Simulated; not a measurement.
Harmonic frequencies (cm⁻¹) at PBE0-D4/def2-TZVP from the program: 46, 80, 150, 190, 222, 295, 514, 611, 631, 681, 693, 792, 879, 927, 939, 950, 1044, 1058, 1067, 1106, 1244, 1257, 1312, 1427, 1461, 2216, 2232, 2571, 2648, 3039, 3051, 3093, 3119.

Each molecule was computed in one conformer, which needn't be the lowest.

Q: Which molecule is it?
A. `CB(C)[SiH2]F`
B. `CC([SiH3])BF`
C. `C[C@H]1[SiH2][C@@H]1C#N`
D. `BC[SiH2]CF`

A: D.

Wall-clock times of runs on species here: PBE0-D4/def2-TZVP vibrational analysis (4 runs), 2.1 to 2.7 min each. They ran on 4 threads of various Arm Neoverse and Intel Xeon processors. Shared hosts; development build.
